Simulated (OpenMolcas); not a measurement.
**Ta4+ in a ligand field**

Ta4+ with 4 ligands (hydrogen cyanide (N-bound)) in square-planar coordination (D4h) at 1.93 Å. Ligand basis ANO-RCC-VDZP.
```
Ta    0.0000    0.0000    0.0000
N     1.9300    0.0000    0.0000
C     3.0800    0.0000    0.0000
H     4.1500    0.0000    0.0000
N     0.0000    1.9300    0.0000
C     0.0000    3.0800    0.0000
H     0.0000    4.1500    0.0000
N    -1.9300    0.0000    0.0000
C    -3.0800    0.0000    0.0000
H    -4.1500    0.0000    0.0000
N     0.0000   -1.9300    0.0000
C     0.0000   -3.0800    0.0000
H     0.0000   -4.1500    0.0000
```

```
Program             : OpenMolcas 26.06
Method              : SS-CASPT2, IPEA 0.25 Eh, imaginary shift 0.1 Eh (the lowest 18 gerade and 16 ungerade orbitals frozen, chosen by energy and not by shell, so the metal 5p can be frozen and 4f correlated)
Basis               : ANO-RCC-VTZP [8s7p5d3f2g1h]
Scalar Hamiltonian  : DKH2, point nucleus
Active space        : 1 electron in 5 orbitals (5d)
State averaging     : 2S+1 = 2 even, 5 roots
Spin-orbit coupling : state interaction with AMFI integrals over the reference wave functions
```

The lowest spin-free states (labels of D4, the rotations of D4h), above the lowest:

```tsv
State	Degeneracy	E (cm-1)
2S+1 = 2	1	0
2E	2	3490
2S+1 = 2	1	7600
2S+1 = 2	1	71230
```

The lowest levels with spin-orbit coupling:

| E (cm-1) | Degeneracy | 2S+1 | g |
| --- | --- | --- | --- |
| 0 | 2 | 2 | 0.12 0.12 1.40 |
| 5060 | 2 | 2 | 0.22 2.13 2.13 |
| 5170 | 2 | 2 | 0.58 0.58 2.92 |
| 9360 | 2 | 2 | 1.17 2.61 2.61 |
| 72630 | 2 | 2 | 2.03 2.03 2.13 |

Powder χT (cm3 K/mol): 0.0622 at 2 K, 0.0628 at 10 K, 0.0659 at 50 K, 0.0697 at 100 K, 0.0774 at 200 K, 0.085 at 300 K. The effective moment at 300 K is 2.828 √(χT) = 0.82 μB.

The lowest level has 2S+1 = 2, for which the spin-only value is χT = S(S+1) / 2 = 0.375 cm3 K/mol (g = 2). The computed 0.085 at 300 K differs by -0.290, through orbital momentum, spin-orbit coupling and any other state in reach.

Over all roots computed the reference weight is 0.67; a low but even weight reflects the number of correlated electrons. The least metal-like active orbital is 69 % on the metal (Löwdin) and no ligand orbital is active, so the numbers are rough. Ligand-to-metal charge-transfer states are missing. No π* orbital is active, which lowers the field, and the bond length is a model value, so 10Dq can be off either way by tens of per cent, and charge-transfer states below the high d-d states are missing. No measured value stands beside these numbers; the geometry was imposed, not optimised, and the real ion may take another.

The OpenMolcas run behind this (13 atoms in its input) took 61 s on one thread of Arm Neoverse V2. Launch command: `OMP_NUM_THREADS=1 MOLCAS_MEM=2457 MOLCAS_PROJECT=a pymolcas a.inp > a.log`. The host was shared with other jobs.
